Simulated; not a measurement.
Neutral nitrogen, 7 electrons, occupied as [He] 2s2 2p3 (the NIST ground configuration).

All-electron calculation, scalar-relativistic Kohn-Sham, PBEsol, spin-unpolarised, spherical densities, finite nucleus; Fermi nuclear charge, rms radius 2.5582 fm. Program: a radial shooting solver on a logarithmic mesh with Libxc functionals.

Energy parts (hartree):
| part | energy |
|---|---|
| total | -54.24171 |
| kinetic | 54.10467 |
| electron-nucleus | -127.84001 |
| Hartree | 25.83605 |
| exchange-correlation | -6.34242 |

Orbitals (lengths in bohr, moments of r in powers of bohr; r(max) is where P^2 peaks):
| orbital | occ. | eigenvalue (hartree) | r(max) | <r> |
|---|---|---|---|---|
| 1s | 2 | -14.07826 | 0.1486 | 0.2302 |
| 2s | 2 | -0.67824 | 1.015 | 1.323 |
| 2p | 3 | -0.25858 | 0.9747 | 1.484 |

The highest occupied level is 2p at -7.036 eV. The density falls to 0.001 e/bohr^3 at r = 3.47 bohr. For comparison, the ionisation energy in NIST's Atomic Spectra Database is 14.534 eV (measured). In exact Kohn-Sham theory the highest level is minus the ionisation energy, but local and semilocal functionals leave it too shallow, through self-interaction and a potential that decays too fast; potentials with the right tail come closer. The electron density at the nucleus is 210.3 e/bohr^3 (large components only). Summed over all electrons, <r^2> = 13.13 bohr^2, which gives a Langevin (diamagnetic) susceptibility term of -10.4 x 10^-6 cm^3/mol.

Beside tabulated values, note that spin-unpolarised runs miss the spin-polarisation part of the exchange energy of open shells.

Run time: the calculation behind this took 0.04 s of wall time on one thread (processor not recorded).
